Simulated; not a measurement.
All-electron atom: Ar I in [Ne] 3s2 3p4 4f2 (not the ground configuration). Calculated with a radial shooting solver on a logarithmic mesh with Libxc functionals: non-relativistic Kohn-Sham, Tao-Mo meta-GGA, spin-polarised, spherical densities, point nucleus; open shells are filled with parallel spins first; meta-GGA in the generalised Kohn-Sham scheme.

Local quantities along the radius. ELF = 1/(1 + alpha^2) is the electron localisation function; alpha = (tau - tau_W)/tau_unif compares the Pauli kinetic energy density with that of the uniform gas (summed over spins).

```
   r/bohr * ELF (the largest magnitude, 1, reaches the edge; | marks zero)
 0.003747 |                                                      *
 0.004363 |                                                      *
 0.005038 |                                                      *
 0.005865 |                                                      *
 0.006828 |                                                      *
 0.007886 |                                                      *
  0.00918 |                                                      *
  0.01069 |                                                      *
  0.01234 |                                                      *
  0.01437 |                                                      *
  0.01659 |                                                      *
  0.01932 |                                                      *
  0.02249 |                                                      *
  0.02597 |                                                      *
  0.03024 |                                                      *
   0.0352 |                                                      *
  0.04065 |                                                      *
  0.04733 |                                                     *
  0.05466 |                                                     *
  0.06363 |                                                    *
  0.07408 |                                                *
  0.08555 |                                         *
  0.09959 |                             *
    0.115 |                   *
   0.1339 |             *
   0.1559 |             *
     0.18 |                  *
   0.2096 |                            *
    0.244 |                                      *
   0.2818 |                                           *
    0.328 |                                              *
   0.3788 |                                              *
    0.441 |                                            *
   0.5134 |                                  *
   0.5929 |                *
   0.6903 |     *
   0.8036 |      *
    0.928 |                   *
     1.08 |                                       *
    1.248 |                                              *
    1.453 |                                               *
    1.691 |                                              *
    1.953 |                                          *
    2.274 |                                *
    2.626 |              *
    3.057 |*
    3.558 *
     4.11 *
    4.784 *
     5.57 |*
    6.432 |*
    7.488 | *
    8.648 | *
    10.07 |  *
    11.72 |  *
    13.54 | *
    15.76 |*
    18.34 *
    21.19 *
    24.66 *
    28.48 *
```

On this mesh the ELF has minima near r = 0.13, 0.69, 3.6 bohr, which separate the shells, and maxima near 0.38 (0.86), 1.5 (0.88).

Self-consistent cycle (total energy in hartree, residual of the potential): 1: -525.810446, 2e+00; 2: -525.937941, 1e+00; 3: -526.000738, 1e-01; 4: -526.002140, 1e-02; 5: -526.002179, 3e-03; 6: -526.002190, 7e-04; 7: -526.002191, 2e-04; 8: -526.002191, 5e-05; 9: -526.002191, 1e-05; 10: -526.002191, 3e-06; 11: -526.002191, 7e-07.

Cost: the calculation behind this took 0.21 s of wall time on one thread of Intel Xeon Platinum 8259CL. The host was shared with other jobs, which can slow a run.
